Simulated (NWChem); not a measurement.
System: Ga₂N₂H₈; SMILES of its parts [NH2][GaH2].[NH2][GaH2]

NWChem printed, in part:

```
             Northwest Computational Chemistry Package (NWChem) 7.3.0
             --------------------------------------------------------

 D2H symmetry detected

                             Geometry "geometry" -> ""
                             -------------------------

 Output coordinates in angstroms (scale by  1.889725989 to convert to a.u.)

  No.       Tag          Charge          X              Y              Z
 ---- ---------------- ---------- -------------- -------------- --------------
    1 Ga                  31.0000     0.00000000    -1.48983900     0.00000000
    2 Ga                  31.0000     0.00000000     1.48983900     0.00000000
    3 N                    7.0000     1.39123300     0.00000000     0.00000000
    4 H                    1.0000     2.00698900     0.00000000    -0.82335800
    5 H                    1.0000     2.00698900     0.00000000     0.82335800
    6 H                    1.0000     0.00000000    -2.20590500     1.40691800
    7 H                    1.0000     0.00000000    -2.20590500    -1.40691800
    8 N                    7.0000    -1.39123300     0.00000000     0.00000000
    9 H                    1.0000    -2.00698900     0.00000000    -0.82335800
   10 H                    1.0000    -2.00698900     0.00000000     0.82335800
   11 H                    1.0000     0.00000000     2.20590500     1.40691800
   12 H                    1.0000     0.00000000     2.20590500    -1.40691800

 Effective nuclear repulsion energy (a.u.)     546.4978984376

      Symmetry information
      --------------------

 Group name             D2h
 Group number             26
 Group order               8
 No. of unique centers     4

                                 NWChem DFT Module
                                 -----------------

 Summary of "ao basis" -> "ao basis" (spherical)
 ------------------------------------------------------------------------------
       Tag                 Description            Shells   Functions and Types
 ---------------- ------------------------------  ------  ---------------------
 Ga                        def2-tzvpp               16       48   6s5p4d1f
 N                         def2-tzvpp               11       31   5s3p2d1f
 H                         def2-tzvpp                6       14   3s2p1d

      Symmetry analysis of basis
      --------------------------

        ag         55
        au         16
        b1g        26
        b1u        38
        b2g        26
        b2u        42
        b3g        28
        b3u        39

            General Information
            -------------------
          SCF calculation type: DFT
          Wavefunction type:  closed shell.
          No. of atoms     :    12
          No. of electrons :    84
           Alpha electrons :    42
            Beta electrons :    42
          Charge           :     0
          Spin multiplicity:     1
          Use of symmetry is: on ; symmetry adaption is: on
          Maximum number of iterations: 150
          AO basis - number of functions:   270
                     number of shells:   102
          Convergence on energy requested:  1.00D-06
          Convergence on density requested:  1.00D-05
          Convergence on gradient requested:  5.00D-04

              XC Information
              --------------
                  TPSS metaGGA Exchange Functional  1.000
             TPSS03 metaGGA Correlation Functional  1.000

             Grid Information
             ----------------
          Grid used for XC integration:  medium
          Radial quadrature: Mura-Knowles
          Angular quadrature: Lebedev.
          Tag              B.-S. Rad. Rad. Pts. Rad. Cut. Ang. Pts.
          ---              ---------- --------- --------- ---------
          Ga                  1.30      112          11.0       590
          N                   0.65       49          10.0       434
          H                   0.35       45          13.0       434
          Grid pruning is: on
          Number of quadrature shells:   251
          Spatial weights used:  Erf1

      Superposition of Atomic Density Guess
      -------------------------------------

 Sum of atomic energies:       -3959.07094581

      Non-variational initial energy
      ------------------------------

 Total energy =   -3960.682068
 1-e energy   =   -6611.496697
 2-e energy   =    2104.316731
 HOMO         =      -0.346711
 LUMO         =       0.014738

      Symmetry analysis of molecular orbitals - initial
      -------------------------------------------------

  Numbering of irreducible representations:

     1 ag          2 au          3 b1g         4 b1u         5 b2g
     6 b2u         7 b3g         8 b3u

  Orbital symmetries:

     1 ag          2 b2u         3 ag          4 b2u         5 b1u
     6 b3g         7 ag          8 b2u         9 b3u        10 b1g
    11 ag         12 b3u        13 ag         14 b2u        15 b1u
    16 b3g        17 ag         18 b2u        19 b3u        20 b1g
    21 ag         22 b3u        23 b1u        24 b2u        25 ag
    26 b3g        27 b1g        28 ag         29 b2g        30 au
    31 b2u        32 b3u        33 ag         34 b2u        35 b1u
    36 b2g        37 ag         38 b3u        39 b1g        40 b3g
    41 b1u        42 b2u        43 b3u        44 ag         45 ag
    46 b1g        47 b2u        48 b2u        49 b1u        50 ag
    51 b1u        52 b3u

------------------------------------------------------------
EAF file 0: "./job.aoints.0" size=505413632 bytes
------------------------------------------------------------
               write      read    awrite     aread      wait
               -----      ----    ------     -----      ----
     calls:      964         0         0         0         0
   data(b): 5.05e+08  0.00e+00  0.00e+00  0.00e+00
   time(s): 0.00e+00  0.00e+00  0.00e+00  0.00e+00  0.00e+00
rate(mb/s): 0.00e+00  0.00e+00
------------------------------------------------------------

     ---------------------------------------------
      Total Density - Mulliken Population Analysis
     ---------------------------------------------

    Atom       Charge   Shell Charges
 -----------   ------   -------------------------------------------------------
    1 Ga  31    30.46   2.00  2.00  1.17  0.80  0.74  0.45  5.98  4.44  1.55  0.83  0.32  8.87  1.15  0.03  0.08  0.04
    2 Ga  31    30.46   2.00  2.00  1.17  0.80  0.74  0.45  5.98  4.44  1.55  0.83  0.32  8.87  1.15  0.03  0.08  0.04
    3 N    7     7.75   0.82  1.16  0.58  0.82  0.16  1.59  1.86  0.77  0.00  0.01  0.00
    4 H    1     0.73   0.22  0.36  0.09  0.02  0.04  0.01
    5 H    1     0.73   0.22  0.36  0.09  0.02  0.04  0.01
    6 H    1     1.16   0.22  0.56  0.37  0.00  0.01  0.00
    7 H    1     1.16   0.22  0.56  0.37  0.00  0.01  0.00
    8 N    7     7.75   0.82  1.16  0.58  0.82  0.16  1.59  1.86  0.77  0.00  0.01  0.00
    9 H    1     0.73   0.22  0.36  0.09  0.02  0.04  0.01
   10 H    1     0.73   0.22  0.36  0.09  0.02  0.04  0.01
   11 H    1     1.16   0.22  0.56  0.37  0.00  0.01  0.00
   12 H    1     1.16   0.22  0.56  0.37  0.00  0.01  0.00

   convergence    iter        energy       DeltaE   RMS-Dens  Diis-err
 ---------------- ----- ----------------- --------- --------- ---------
 d= 0,ls=0.0,diis     1  -3964.0790233571 -4.51D+03  3.43D-03  1.16D+00
 d= 0,ls=0.0,diis     2  -3964.0570628779  2.20D-02  2.58D-03  1.18D+00
 d= 0,ls=0.0,diis     3  -3964.1347556757 -7.77D-02  1.05D-03  2.61D-01
 d= 0,ls=0.0,diis     4  -3964.1605701458 -2.58D-02  2.14D-04  2.00D-02
 d= 0,ls=0.0,diis     5  -3964.1618371394 -1.27D-03  5.65D-05  6.38D-04
  Resetting Diis
 d= 0,ls=0.0,diis     6  -3964.1618799511 -4.28D-05  1.35D-05  1.43D-05
 d= 0,ls=0.0,diis     7  -3964.1618815834 -1.63D-06  2.65D-06  1.33D-07
 d= 0,ls=0.0,diis     8  -3964.1618815631  2.03D-08  1.37D-06  3.46D-07

         Total DFT energy =    -3964.161881563127
      One electron energy =    -6613.087792437042
           Coulomb energy =     2269.363985602861
    Exchange-Corr. energy =     -166.935973166507
 Nuclear repulsion energy =      546.497898437560

 Numeric. integr. density =       83.999968736740

                  Occupations of the irreducible representations
                  ----------------------------------------------

                     irrep           alpha         beta
                     --------     --------     --------
                     ag               11.0         11.0
                     au                1.0          1.0
                     b1g               4.0          4.0
                     b1u               5.0          5.0
                     b2g               2.0          2.0
                     b2u               9.0          9.0
                     b3g               4.0          4.0
                     b3u               6.0          6.0

                       DFT Final Molecular Orbital Analysis
                       ------------------------------------

 Vector   40  Occ=2.000000D+00  E=-2.608402D-01  Symmetry=b3g
              MO Center= -1.0D-15,  2.2D-12, -3.8D-15, r^2= 6.7D+00
   Bfn.  Coefficient  Atom+Function         Bfn.  Coefficient  Atom+Function
  ----- ------------  ---------------      ----- ------------  ---------------
    18      0.221299   1 Ga pz               66     -0.221299   2 Ga pz
   157      0.174453   6 H  s               171     -0.174453   7 H  s
   244     -0.174453  11 H  s               258      0.174453  12 H  s
    21      0.122576   1 Ga pz               69     -0.122576   2 Ga pz
   158      0.108213   6 H  s               172     -0.108213   7 H  s

[...]
```

Level: TPSS/def2-TZVPP. The geometry was optimised at PBE-D3(BJ)/def2-SVP.

### Question
Which NWChem input produces such a log?

### Answer
One answer among several that fit: the input that was run:
```
start job
memory heap 200 mb stack 900 mb global 1100 mb
geometry units angstroms noautoz
  Ga     0.000000    -1.489839     0.000000
  Ga     0.000000     1.489839     0.000000
  N      1.391233     0.000000     0.000000
  H      2.006989     0.000000    -0.823358
  H      2.006989     0.000000     0.823358
  H      0.000000    -2.205905     1.406918
  H      0.000000    -2.205905    -1.406918
  N     -1.391233     0.000000     0.000000
  H     -2.006989     0.000000    -0.823358
  H     -2.006989     0.000000     0.823358
  H      0.000000     2.205905     1.406918
  H      0.000000     2.205905    -1.406918
end
basis spherical
  * library def2-tzvpp
end
dft
  xc xtpss03 ctpss03
  iterations 150
  semidirect filesize 400000000
  mulliken
end
task dft energy
```
